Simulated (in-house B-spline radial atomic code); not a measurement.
# Sg VIII (Sg7+): [Kr] 4d10 4f14 5s2 (5p1/2)2 (5p3/2)3 5d10 5f14 6s2 6p6 (with a hole in an inner shell)

All numbers are computed (Dirac-Hartree-Fock, average of the jj configuration; Fermi nucleus of rms radius 5.96664 fm) with a B-spline radial code for spherical atoms, not measured.

Screening seen three ways: the hydrogenic charge with the same mean radius, Z_r = [3n² - l(l+1)]/(2<r>), the one with the same energy, Z_e = n√(-2ε), and Slater's rules. Values are occupation-weighted means over j. An effective charge above Z reflects the relativistic contraction of the inner shells.

```
shell  electrons   ε (eV)  <r> (bohr)     Z_r     Z_e  Slater
   1s          2  -166200     0.01088  137.90  110.52  105.70
   2s          2   -33189     0.04469  134.26   98.78  101.85
   2p          6   -26852     0.04349  114.97   88.85  101.85
   3s          2  -8920.7      0.1175  114.89   76.82   94.75
   3p          6  -7167.5      0.1239  100.86   68.86   94.75
   3d         10  -5594.5       0.116   90.50   60.83   84.85
   4s          2  -2585.4      0.2527   94.96   55.14   78.25
   4p          6  -1999.9      0.2757   83.43   48.50   78.25
   4d         10  -1414.1      0.2879   72.94   40.78   66.85
   4f         14   -901.3      0.2759   65.24   32.56   55.45
   5s          2  -717.11      0.5087   73.72   36.30   48.70
   5p          5  -533.18      0.5707   63.95   31.30   48.70
   5d         10  -314.61       0.662   52.11   24.04   35.85
   6s          2  -194.98       1.067   50.63   22.71   17.20
   6p          6  -137.86       1.267   41.83   19.10   17.20
   5f         14  -133.94      0.8242   38.22   15.69   24.45
```

The least bound orbital is 6p3/2 at -127.4 eV, and it is also the most diffuse (<r> = 1.332 bohr). The part-filled 5p shell lies below the filled 5f shell in orbital energy.

For the 1s electron the small component carries 17.9 % of the norm, the zero-frequency Breit interaction raises the level by 852.2 eV, self-energy by 643.8 eV, and vacuum polarisation lowers it by 203 eV.

Run time: the calculation behind this took 1.6 s of wall time on one thread (processor not recorded).
